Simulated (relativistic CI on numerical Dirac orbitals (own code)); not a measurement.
What each ingredient does to the levels of Th LXXIII

Base calculation: Dirac-Coulomb-Breit CI, KLI orbitals optimised for each configuration, model QED, unscaled Slater integrals.

Configurations in the expansion (outside the closed core [Ne]): 3s²3p⁶, 3s²3p⁵3d, 3s3p⁶3d, 3s²3p⁵4s, 3s²3p⁵4p, 3s²3p⁵4d, 3s²3p⁵4f, 3s3p⁶4s, 3p⁶3d4p, 3s3p⁶4p, 3s3p⁶4d, 3s3p⁶4f, 3s²3p⁵5s, 3s²3p⁵5p, 3s²3p⁵5d, 3s²3p⁵5f, 3s²3p⁵5g, 3s3p⁶5s, 3s3p⁶5p, 3s²3p⁵6s, 3s²3p⁵6p, 3s3p⁶5d, 3p⁶3d², 3p⁵3d³, 3p⁵3d²4s, 3p⁵3d²4p, 3p⁵3d²4d, 3p⁵3d²4f, 3p⁶3d4s, 3p⁵3d4s², 3p⁵3d4s4p, 3p⁵3d4s4d, 3p⁵3d4s4f. Double excitations out of closed p, d and f shells are left out; levels of such configurations are missing from the list, as are those of other unlisted configurations, and high levels can miss mixing partners. These lack a partner that the ground configuration has and come out too high: 3s²3p⁵5s, 3s²3p⁵5p, 3s²3p⁵5d, 3s²3p⁵5f, 3s²3p⁵5g.

The lowest level and the first level of each name with at least 55 % of one term (blank where a level has no safe partner in the second run):

```
        Level  Base (eV)  Shift (eV)
   3s²3p⁶ ¹S0       0.00        0.00
3s²3p⁵3d ³P°0     307.02       -0.49
3s²3p⁵3d ³P°1     322.98       -0.49
3s²3p⁵3d ³F°4     510.80       -0.36
3s²3p⁵3d ³D°3     532.67       -0.50
3s²3p⁵3d ¹P°1     570.83       -0.49
3s²3p⁵3d ³F°2    1225.00       -0.39
  3s3p⁶3d ³D1    1528.03       -0.06
  3s3p⁶3d ³D2    1537.50       -0.06
  3s3p⁶3d ³D3    1722.14       -0.09
  3s3p⁶3d ¹D2    1740.65       -0.02
   3p⁶3d² ³F2    3077.27            
   3p⁶3d² ³P0    3110.45            
   3p⁶3d² ³F3    3266.24            
   3p⁶3d² ¹G4    3284.37            
   3p⁶3d² ³P1    3287.89            
   3p⁶3d² ³F4    3465.85            
   3p⁶3d² ¹S0    3511.17            
3s²3p⁵4s ³P°2    3749.02            
3s²3p⁵4s ¹P°1    3754.27            
  3p⁵3d³ ³I°7    3776.22
```

At this charge energies of transitions that change n are usually good to better than 1 %, and those within a shell (Δn = 0) to a few per cent.

(1) One thing was changed in a second run, which moved the levels as shown. Which?
A. Breit term removed
B. valence Slater integrals scaled by 0.9
C. QED terms removed
D. only the first 3 configurations

## Answers

(1) D. Only the first 3 configurations. With fewer configurations the levels that remain lose their mixing partners.

LS names give the leading component of a level, which can be under half, so a name can repeat, a term be missing and a line seem to break the LS rules.

Of two timed runs behind this, the shorter took 0.15 s of wall time and the longer 6.9 s, on one thread of Intel Xeon Platinum 8375C (Ice Lake). The hosts were shared, so the times are rough.
